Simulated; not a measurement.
Bk48+, configuration [Kr] 4d10 4f3 (the NIST ground configuration).

Method: Dirac Kohn-Sham, BLYP, spin-unpolarised, spherical densities, finite nucleus; open shells fill j = l - 1/2 first; Fermi nuclear charge, rms radius 5.82 fm (estimated from 0.836 A^(1/3) + 0.57 fm); computed with a radial shooting solver on a logarithmic mesh with Libxc functionals.

Energy parts (Ry):
total: -61378.5040
kinetic: 78118.0556
electron-nucleus: -152517.0915
Hartree: 13896.7826
exchange-correlation: -876.2507

Orbitals (lengths in bohr, moments of r in powers of bohr; r(max) is where P^2 peaks; r(90%) holds 90 % of the orbital's charge):
[
 {"orbital": "1s1/2", "occ.": "2", "eigenvalue (Ry)": "-9843.575", "r(90%)": "0.0235", "<r^4>": "1.473e-07", "<r^2>": "0.0002249", "r(max)": "0.007361"},
 {"orbital": "2s1/2", "occ.": "2", "eigenvalue (Ry)": "-2007.939", "r(90%)": "0.0827", "<r^4>": "0.00001941", "<r^2>": "0.003281", "r(max)": "0.04471"},
 {"orbital": "2p1/2", "occ.": "2", "eigenvalue (Ry)": "-1947.844", "r(90%)": "0.0712", "<r^4>": "0.00001088", "<r^2>": "0.002228", "r(max)": "0.03137"},
 {"orbital": "2p3/2", "occ.": "4", "eigenvalue (Ry)": "-1580.459", "r(90%)": "0.0857", "<r^4>": "0.00002256", "<r^2>": "0.003386", "r(max)": "0.04098"},
 {"orbital": "3s1/2", "occ.": "2", "eigenvalue (Ry)": "-633.8668", "r(90%)": "0.200", "<r^4>": "0.0006717", "<r^2>": "0.02104", "r(max)": "0.1263"},
 {"orbital": "3p1/2", "occ.": "2", "eigenvalue (Ry)": "-606.2492", "r(90%)": "0.192", "<r^4>": "0.0005612", "<r^2>": "0.01876", "r(max)": "0.1164"},
 {"orbital": "3p3/2", "occ.": "4", "eigenvalue (Ry)": "-519.3091", "r(90%)": "0.218", "<r^4>": "0.0009398", "<r^2>": "0.02458", "r(max)": "0.1351"},
 {"orbital": "3d3/2", "occ.": "4", "eigenvalue (Ry)": "-475.9747", "r(90%)": "0.194", "<r^4>": "0.0005824", "<r^2>": "0.01829", "r(max)": "0.1035"},
 {"orbital": "3d5/2", "occ.": "6", "eigenvalue (Ry)": "-458.8471", "r(90%)": "0.201", "<r^4>": "0.0006718", "<r^2>": "0.01981", "r(max)": "0.1083"},
 {"orbital": "4s1/2", "occ.": "2", "eigenvalue (Ry)": "-270.4814", "r(90%)": "0.399", "<r^4>": "0.01100", "<r^2>": "0.08847", "r(max)": "0.2734"},
 {"orbital": "4p1/2", "occ.": "2", "eigenvalue (Ry)": "-257.8674", "r(90%)": "0.397", "<r^4>": "0.01070", "<r^2>": "0.08641", "r(max)": "0.2679"},
 {"orbital": "4p3/2", "occ.": "4", "eigenvalue (Ry)": "-231.1893", "r(90%)": "0.439", "<r^4>": "0.01603", "<r^2>": "0.1064", "r(max)": "0.2996"},
 {"orbital": "4d3/2", "occ.": "4", "eigenvalue (Ry)": "-211.5308", "r(90%)": "0.432", "<r^4>": "0.01473", "<r^2>": "0.09985", "r(max)": "0.2836"},
 {"orbital": "4d5/2", "occ.": "6", "eigenvalue (Ry)": "-206.3702", "r(90%)": "0.443", "<r^4>": "0.01631", "<r^2>": "0.1053", "r(max)": "0.2921"},
 {"orbital": "4f5/2", "occ.": "3", "eigenvalue (Ry)": "-182.3176", "r(90%)": "0.412", "<r^4>": "0.01185", "<r^2>": "0.08655", "r(max)": "0.2369"},
 {"orbital": "4f7/2", "occ.": "0", "eigenvalue (Ry)": "-180.7406", "r(90%)": "0.416", "<r^4>": "0.01239", "<r^2>": "0.08871", "r(max)": "0.2403"},
 {"orbital": "5s1/2", "occ.": "0", "eigenvalue (Ry)": "-147.7392", "r(90%)": "0.695", "<r^4>": "0.1046", "<r^2>": "0.2787", "r(max)": "0.5066"},
 {"orbital": "5p1/2", "occ.": "0", "eigenvalue (Ry)": "-141.7876", "r(90%)": "0.702", "<r^4>": "0.1084", "<r^2>": "0.2825", "r(max)": "0.5085"},
 {"orbital": "5p3/2", "occ.": "0", "eigenvalue (Ry)": "-131.2650", "r(90%)": "0.760", "<r^4>": "0.1490", "<r^2>": "0.3323", "r(max)": "0.5551"}
]

The highest occupied level is 4f5/2 at -2480.6 eV. For comparison, the ionisation energy in NIST's Atomic Spectra Database is 2490 eV (theoretical). In exact Kohn-Sham theory the highest level is minus the ionisation energy, but local and semilocal functionals leave it too shallow, through self-interaction and a potential that decays too fast; potentials with the right tail come closer.

Beside tabulated values, note that spin-unpolarised runs miss the spin-polarisation part of the exchange energy of open shells.

The calculation behind this needed 0.12 s of wall time on one thread (processor not recorded).
